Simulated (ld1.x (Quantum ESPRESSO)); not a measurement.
**An all-electron radial function and its pseudo partner (Fr (Z = 87))**

Columns: radius, all-electron u(r) and pseudo u(r) of the 7p shell (level -0.58 eV) of francium in the configuration [Rn] 7s1 7p0; PBEsol, scalar-relativistic, TM semilocal scheme, ld1.x (Quantum ESPRESSO) 7.5.

```json
{"r (bohr)": "0.202", "all-electron": "0.0161", "pseudo": "-0.0116"}
{"r (bohr)": "0.405", "all-electron": "0.0124", "pseudo": "-0.0423"}
{"r (bohr)": "0.607", "all-electron": "-0.0764", "pseudo": "-0.0810"}
{"r (bohr)": "0.810", "all-electron": "-0.0614", "pseudo": "-0.1144"}
{"r (bohr)": "1.012", "all-electron": "0.0073", "pseudo": "-0.1320"}
{"r (bohr)": "1.215", "all-electron": "0.0757", "pseudo": "-0.1312"}
{"r (bohr)": "1.418", "all-electron": "0.1218", "pseudo": "-0.1167"}
{"r (bohr)": "1.620", "all-electron": "0.1427", "pseudo": "-0.0965"}
{"r (bohr)": "1.822", "all-electron": "0.1427", "pseudo": "-0.0772"}
{"r (bohr)": "2.025", "all-electron": "0.1271", "pseudo": "-0.0623"}
{"r (bohr)": "2.228", "all-electron": "0.1008", "pseudo": "-0.0529"}
{"r (bohr)": "2.430", "all-electron": "0.0682", "pseudo": "-0.0488"}
{"r (bohr)": "2.632", "all-electron": "0.0321", "pseudo": "-0.0498"}
{"r (bohr)": "2.835", "all-electron": "-0.0055", "pseudo": "-0.0564"}
{"r (bohr)": "3.037", "all-electron": "-0.0428", "pseudo": "-0.0693"}
{"r (bohr)": "3.240", "all-electron": "-0.0792", "pseudo": "-0.0895"}
{"r (bohr)": "3.442", "all-electron": "-0.1137", "pseudo": "-0.1161"}
{"r (bohr)": "3.645", "all-electron": "-0.1463", "pseudo": "-0.1464"}
{"r (bohr)": "3.847", "all-electron": "-0.1765", "pseudo": "-0.1765"}
{"r (bohr)": "4.050", "all-electron": "-0.2046", "pseudo": "-0.2046"}
{"r (bohr)": "4.252", "all-electron": "-0.2302", "pseudo": "-0.2302"}
{"r (bohr)": "4.455", "all-electron": "-0.2538", "pseudo": "-0.2538"}
{"r (bohr)": "4.658", "all-electron": "-0.2751", "pseudo": "-0.2751"}
{"r (bohr)": "4.860", "all-electron": "-0.2942", "pseudo": "-0.2942"}
{"r (bohr)": "5.062", "all-electron": "-0.3113", "pseudo": "-0.3113"}
{"r (bohr)": "5.265", "all-electron": "-0.3264", "pseudo": "-0.3264"}
```

(1) How many radial nodes do the two functions have?

(2) At about which radius was the pseudo-wave matched?

(3) Is the pseudo-wave norm-conserving?

Results:

(1) The all-electron 7p function has n − l − 1 = 5 (the table is too coarse to show those close to the nucleus); the pseudo-wave has 0, since the states of the same l below it are removed with the core.

(2) 3.90 bohr. The columns agree to 0.0005 from 3.65 bohr on; several derivatives are matched, so the curves merge somewhat inside the radius.

(3) Yes: the TM semilocal scheme keeps the norm inside the radius equal to the all-electron one, which fixes the energy derivative of the logarithmic derivative at the level.

Time and hardware: the calculation behind this took 2.6 s of wall time on one thread (processor not recorded).
